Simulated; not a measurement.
Coupled-cluster diagnostics for (Me2Al-mu-NCS)2 (C₆H₁₂Al₂N₂S₂).

Geometry of the singlet (PBE-D4/def2-SVP):

Cartesian coordinates in Å:
```
Al -1.4465 -0.2286 -0.2343
C -2.6418 -0.0446 1.3099
C -1.9580 -0.6762 -2.0743
N -0.1615 1.3081 -0.2642
C -0.3078 2.5042 -0.5083
S -0.4945 4.0360 -0.8208
Al 1.4469 0.2237 0.2375
C 2.6122 0.0410 -1.3297
C 1.9922 0.6792 2.0657
N 0.1579 -1.3089 0.2884
C 0.3006 -2.5015 0.5505
S 0.4830 -4.0288 0.8864
H -3.4047 0.7450 1.1396
H -3.1929 -0.9890 1.5071
H -2.0908 0.2190 2.2361
H -2.4593 -1.6664 -2.1235
H -2.6709 0.0681 -2.4895
H -1.0815 -0.7126 -2.7536
H 3.3762 -0.7522 -1.1740
H 2.0414 -0.2209 -2.2457
H 3.1629 0.9847 -1.5376
H 2.5020 1.6657 2.1029
H 1.1283 0.7244 2.7606
H 2.7067 -0.0693 2.4704
```

Correlated methods freeze 28 core orbitals.

Problem. Estimate the CCSD(T) correlation energy, the shares of MP2 and (T), T1 and the reference's ⟨S²⟩ for: charge 0, singlet, own geometry in def2-SVP; and the rough time on 2 threads of AMD EPYC 7R13 on a shared host and a share (18 GiB) of an NVIDIA H100 80GB HBM3.

Solution. 
```csv
state,basis,correlation (eV),MP2 share (%),(T) share (%),T1,⟨S²⟩ (pure),wall time
"charge 0, singlet, own geometry",def2-SVP,-46.273,90.8,4.0,0.016,0.00 (0.00),9.5 s
```
Customary marks for T1 are 0.02 (closed shells), 0.045 (open shells) and about 0.05 (3d metals). T1 stays under 0.02 throughout.
